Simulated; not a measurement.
Ideal-gas functions of CHFGeN, SMILES `N#[C][GeH][F]` radical at 800 K and 1 bar, from a frequency run at PBE0-D4/def2-TZVP.

Molar mass 118.63 g/mol, point group C1 (symmetry number 1), electronic degeneracy 2, moments of inertia 39.141, 163.363, 199.271 u Å². Harmonic wavenumbers (cm⁻¹, unscaled): 132, 238, 330, 482, 625, 666, 714, 2095, 2305.

Use S(trans) = R[1.5 ln M + 2.5 ln T − 1.1517]; rotational temperatures θ = 24.2544 K / I; S(rot) = R[ln(√π/σ · √(T³/θAθBθC)) + 1.5]; for each mode x = 1.438777 ν̃/T, S = R[x/(eˣ − 1) − ln(1 − e⁻ˣ)] and H = RT x/(eˣ − 1); 1 cm⁻¹ = 0.0119627 kJ/mol; R = 8.31446 J/(mol·K).

Question: By hand: the entropy, in J/(mol·K).

Answer: Translation 188.9. Rotation: θ = 0.6197, 0.1485, 0.1217 K, giving 119.3. Vibration, mode by mode: 20.29, 15.43, 12.77, 9.76, 7.77, 7.29, 6.78, 0.94, 0.69, in all 81.7. Electronic 5.8. Sum 395.7 J/(mol·K).

Question: By hand: H − E and G − E in kJ/mol, counted from the electronic energy.

Answer: Zero-point energy ½ × 7587 × 0.0119627 = 45.4; thermal vibration 31.6; translation, rotation and pV give 4 RT = 26.6. H − E = 103.6 kJ/mol, and G − E = 103.6 − 800 × 395.7/1000 = -213.0 kJ/mol.

Vibration gives 21 % of the entropy, 20.3 J/(mol·K) of it from the mode under 150 cm⁻¹: soft modes count most, and the harmonic formula is weakest for them. The sum counts one conformer and one mirror image; others add a mixing term.

Wall-clock times of runs on this molecule (5 atoms): PBE0-D4/def2-TZVP relaxation, 53 s; PBE0-D4/def2-TZVP vibrational analysis, 1.8 min. They ran on 2 threads (processor not recorded). The program was a development build.
